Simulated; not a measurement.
Wavefunction ladder for `FC1=CB1`

Cartesian coordinates in Å:
```
F -0.8589 -1.0981 1.5012
C -0.3807 -0.3481 0.5386
C 0.7275 -0.2445 -0.1971
B -0.3738 0.7253 -0.4473
H 1.7016 -0.6835 -0.3589
H -0.8157 1.6489 -1.0365
```

Total charge 0; spin multiplicity 1. Geometry: relaxed with PBE0-D4/def2-TZVP. Frozen core, restricted reference. CBS rows extrapolate triple and quadruple zeta; past MP2 they add the triple-zeta difference.

| basis | HF (Eh) | MP2 corr. | CCSD corr. | (T) | CCSD(T) total |
| --- | --- | --- | --- | --- | --- |
| def2-SVP | ? | -0.50893 | -0.53237 | -0.01770 | ? |
| def2-TZVPP | ? | ? | ? | -0.02800 | ? |
| def2-QZVPP | -201.04113 | -0.68941 | – | – | – |
| CBS(def2) | -201.04234 | -0.72630 | -0.74344 | as TZ | -201.81378 |

Problem. Fill in the withheld values. (Best estimate.)

Solution. The calculation gave: def2-SVP HF (Eh): -200.79363; def2-SVP CCSD(T) total: -201.34370; def2-TZVPP HF (Eh): -201.03239; def2-TZVPP MP2 corr.: -0.63960; def2-TZVPP CCSD corr.: -0.65674; def2-TZVPP CCSD(T) total: -201.71713.

Wall-clock times of runs on this molecule (6 atoms): PBE0-D4/def2-SVP single point, 0.3 s; PBE0-D4/def2-TZVPP single point, 0.7 s; PBE0-D4/def2-TZVP relaxation, 4.6 s; PBE0-D4/def2-TZVP vibrational analysis, 20 s. They ran on 2 threads of AMD EPYC 9R45. The hosts were shared, so the times are rough. The program was a development build.
